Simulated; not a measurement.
Reactions of Br2GeH2 (`[Br][GeH2][Br]`).

Computed with an electronic-structure code on PBE0-D4/def2-TZVP structures; ΔE is electronic, products minus reactants. CCSD(T)/CBS is the MP2 limit (def2-TZVPP, def2-QZVPP) plus CCSD(T) − MP2 in def2-TZVPP, frozen cores. This one scheme is used for every species, atoms too. Functionals use def2-TZVPP. No spin–orbit coupling; open shells (•) take unrestricted orbitals. Spin–orbit coupling would lower the free atoms: clearly for Br. For Br, Ga, Ge outer-core shells are correlated without core-valence functions, so the limit isn't a true one: a few kJ/mol of doubt a bond, and 10 to 20 or more in all where bonds break to atoms. Scalar relativity is left out up to krypton. One conformer a species, not always the lowest.

```json
{"reaction": "`[Br][GeH2][Br]` + CH₄ → `[CH3][GeH2][Br]` + HBr", "RPA@PBE/def2-TZVPP (kcal/mol)": "19.1", "CCSD(T)/CBS(def2) (kcal/mol)": "20.6"}
{"reaction": "`[Br][GeH2][Br]` + HCl → `[Cl][GeH2][Br]` + HBr", "RPA@PBE/def2-TZVPP (kcal/mol)": "1.7", "CCSD(T)/CBS(def2) (kcal/mol)": "2.2"}
{"reaction": "`[Br][GeH2][Br]` → HBr + `[GeH][Br]`", "RPA@PBE/def2-TZVPP (kcal/mol)": "42.5", "CCSD(T)/CBS(def2) (kcal/mol)": "45.0"}
{"reaction": "`[Br][GeH2][Br]` + `F[CH2][GaH][F]` → `F[CH2][GeH2][Br]` + `[F][GaH][Br]`", "RPA@PBE/def2-TZVPP (kcal/mol)": "-13.0", "CCSD(T)/CBS(def2) (kcal/mol)": "-12.7"}
{"reaction": "`[Br][GeH2][Br]` → `[Br][Ge][Br]` + H₂", "RPA@PBE/def2-TZVPP (kcal/mol)": "15.5", "CCSD(T)/CBS(def2) (kcal/mol)": "14.5"}
{"reaction": "`[Br][GeH2][Br]` + `[CH3][GeH2][Cl]` → `[CH3][GeH2][Br]` + `[Cl][GeH2][Br]`", "RPA@PBE/def2-TZVPP (kcal/mol)": "-0.2", "CCSD(T)/CBS(def2) (kcal/mol)": "-0.2"}
{"reaction": "`[Br][GeH2][Br]` + `[CH3][Al]([NH2])[Br]` → `[CH3][GeH2][Br]` + `[NH2][Al]([Br])[Br]`", "RPA@PBE/def2-TZVPP (kcal/mol)": "-17.5", "CCSD(T)/CBS(def2) (kcal/mol)": "-18.1"}
{"reaction": "`[Br][GeH2][Br]` + H₂ → `[GeH3][Br]` + HBr", "RPA@PBE/def2-TZVPP (kcal/mol)": "12.4", "CCSD(T)/CBS(def2) (kcal/mol)": "14.3"}
{"reaction": "`[Br][GeH2][Br]` + H–F → `[F][GeH2][Br]` + HBr", "RPA@PBE/def2-TZVPP (kcal/mol)": "3.4", "CCSD(T)/CBS(def2) (kcal/mol)": "6.0"}
{"reaction": "`[Br][GeH2][Br]` → Br• + `[GeH2][Br]`•", "RPA@PBE/def2-TZVPP (kcal/mol)": "77.4", "CCSD(T)/CBS(def2) (kcal/mol)": "89.8"}
```

Largest T1 diagnostic: 0.013, for `F[CH2][GaH][F]`.

Wall-clock times of runs on species here (2 to 9 atoms): CCSD(T)/def2-QZVPP single point (5 runs), 0.15 to 6.5 s each on 2 threads; PBE0-D4/def2-TZVPP single point (19 runs), 0.05 to 13 s each on 2 to 4 threads; PBE0-D4/def2-TZVP relaxation (19 runs), 0.15 s to 2 min each on 2 to 4 threads; MP2/def2-QZVPP single point (14 runs), 4.4 to 46 s each on 2 to 4 threads; CCSD(T)/def2-TZVPP single point (19 runs), 0.1 s to 3.3 min each on 2 to 4 threads; PBE0-D4/def2-TZVP vibrational analysis (19 runs), 0.15 s to 3.5 min each on 2 to 4 threads. They ran on various AMD EPYC and Arm Neoverse processors (where recorded). Some hosts were shared, and the program was a development build.
